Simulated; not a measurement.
Values are calculated unless marked as measured or tabulated.
Species: the uranium ion U3+. Configuration: [Hg] 5f3 6p5.75 7s0.25 (fractional occupations, a model configuration). Level of theory: Dirac Kohn-Sham, B86b exchange with PBE correlation, spin-unpolarised, spherical densities, point nucleus; open shells fill j = l - 1/2 first (a radial shooting solver on a logarithmic mesh with Libxc functionals).

Unscreened Slater integrals over Kohn-Sham orbitals (hartree). Large and small components are both included. Empty in this configuration: 5f7/2.

\begin{tabular}{lr}
integral & value \\ \hline
F0(7s1/2,7s1/2) & 0.27392 \\
F0(7s1/2,5f5/2) & 0.33894 \\
G3(7s1/2,5f5/2) & 0.028043 \\
F0(7s1/2,6p3/2) & 0.32564 \\
G1(7s1/2,6p3/2) & 0.043092 \\
F0(7s1/2,6p1/2) & 0.33198 \\
G1(7s1/2,6p1/2) & 0.028010 \\
F0(7s1/2,5f7/2) & 0.33792 \\
G3(7s1/2,5f7/2) & 0.029339 \\
F0(5f5/2,5f5/2) & 0.65382 \\
F2(5f5/2,5f5/2) & 0.32249 \\
F4(5f5/2,5f5/2) & 0.20884 \\
F0(5f5/2,6p3/2) & 0.54177 \\
F2(5f5/2,6p3/2) & 0.24729 \\
G2(5f5/2,6p3/2) & 0.17172 \\
G4(5f5/2,6p3/2) & 0.12589 \\
F0(5f5/2,6p1/2) & 0.58824 \\
G2(5f5/2,6p1/2) & 0.21950 \\
F0(5f5/2,5f7/2) & 0.64612 \\
F2(5f5/2,5f7/2) & 0.31840 \\
F4(5f5/2,5f7/2) & 0.20606 \\
G2(5f5/2,5f7/2) & 0.31808 \\
G4(5f5/2,5f7/2) & 0.20590 \\
G6(5f5/2,5f7/2) & 0.15040 \\
F0(6p3/2,6p3/2) & 0.48866 \\
F2(6p3/2,6p3/2) & 0.26867 \\
F0(6p3/2,6p1/2) & 0.51633 \\
G2(6p3/2,6p1/2) & 0.26838 \\
F0(6p3/2,5f7/2) & 0.53787 \\
F2(6p3/2,5f7/2) & 0.24841 \\
G2(6p3/2,5f7/2) & 0.17650 \\
G4(6p3/2,5f7/2) & 0.12878 \\
F0(6p1/2,6p1/2) & 0.55192 \\
F0(6p1/2,5f7/2) & 0.58316 \\
G4(6p1/2,5f7/2) & 0.15950 \\
F0(5f7/2,5f7/2) & 0.63869 \\
F2(5f7/2,5f7/2) & 0.31463 \\
F4(5f7/2,5f7/2) & 0.20355 \\
F6(5f7/2,5f7/2) & 0.14864 \\
\end{tabular}

The run behind this needed 0.23 s of wall time on one thread of Arm Neoverse V2. The host was shared, so the time is rough.
